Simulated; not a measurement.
Redistribution: C2H4FI + CH2I2 → C2H4I2 + CH2FI

Species: C2H4FI `FCCI`, singlet; CH2I2 (diiodomethane) `ICI`, singlet; C2H4I2 (1,2-diiodoethane) `ICCI`, singlet; CH2FI (fluoroiodomethane) `FCI`, singlet. The partners trade F for I; both sit on C, so the bond types are kept.

Shapes, held fixed at every level: PBE0-D4/def2-TZVP. Flexible molecules stand in one conformer, not always the lowest. Programs: an electronic-structure code. The zero-point and thermal change to 298 K, harmonic and unscaled (PBE0-D4/def2-TZVP), is +0.4 kJ/mol.

| level | kind | ΔH(298 K) (kJ/mol) | less CCSD(T)/def2-TZVPP | core time (sum over the molecules) |
| --- | --- | --- | --- | --- |
| HF/def2-TZVPP | Hartree–Fock | -3.2 | +1.9 | – |
| SPW92/def2-TZVPP | LDA | -12.7 | -7.6 | 9 s |
| PBE-D4/def2-TZVPP | GGA | -12.3 | -7.2 | 19 s |
| PBE0-D4/def2-TZVPP | global hybrid | -9.3 | -4.2 | 21 s |
| wB97X-V/def2-TZVPP | range-separated hybrid | -3.4 | +1.7 | 49 s |
| B2PLYP/def2-TZVPP | double hybrid | -6.8 | -1.7 | 39 s |
| CCSD(T)/def2-SVP | coupled cluster or CI | -6.0 | -0.9 | 30 s |
| CCSD(T)/def2-TZVPP | coupled cluster or CI | -5.1 | 0.0 | 5.7 min |

The highest level, CCSD(T)/def2-TZVPP, gives ΔH(298 K) = -5.1 kJ/mol; the levels span -12.7 to -3.2. The column of differences is taken from that level and isn't an error. No measured value is set beside it here. For atoms past krypton def2 sets carry core potentials with scalar relativity. Correlated rows may include outer-core shells of I, which these sets cover unevenly. Core time is wall time times threads, on shared x86 and Arm servers, and rough.

Timing: 25 timed runs behind this (inputs of 5 to 8 atoms) needed 0.75 s to 2.1 min of wall time each (median 4.4 s), on 2 to 4 threads of Intel Xeon 6975P-C (where recorded). Of these: PBE-D4/def2-TZVPP single point (3 runs), 1.3 to 3.7 s each; PBE0-D4/def2-TZVP vibrational analysis (4 runs), 12 s to 2.1 min each. Each time covers all that its run computed. Some hosts were shared with other jobs. The program was a development build.
